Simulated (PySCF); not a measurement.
These are r2SCAN-D4/def2-TZVP run with PySCF values and carry that method's errors. Isolated molecules, 0 K electronic values unless said otherwise. One relaxed conformer stands for a flexible species; it need not be the lowest. Excitations are Tamm–Dancoff values on a coarser integration grid. The basis has no diffuse functions, so Rydberg states are missing or too high.

Reference species (SMILES): `[SiH3][SiH2][Si]1=[SiH][SiH2]1` (Si–Si–Si–Si torsion 94°) (neutral, multiplicity 1).

The HOMO–LUMO gap is 2.78 eV, the T1 excitation (TDA) is 1.88 eV and the LUMO comes out as -2.67 eV. The brightest of the four lowest singlets (TDA) is 3.55 eV.

Changed species: `[SiH3][Si]1=[Si]([SiH3])[SiH2]1`.

Problem. What does the change do to the HOMO–LUMO gap, T1 excitation (TDA), LUMO and brightest of the four lowest singlets (TDA)?

Solution. the HOMO–LUMO gap falls by 0.12 eV, to 2.66 eV; the T1 excitation (TDA) falls by 0.10 eV, to 1.78 eV; the LUMO decreases by 0.13 eV, to -2.80 eV; the brightest of the four lowest singlets (TDA) falls by 0.06 eV, to 3.49 eV.
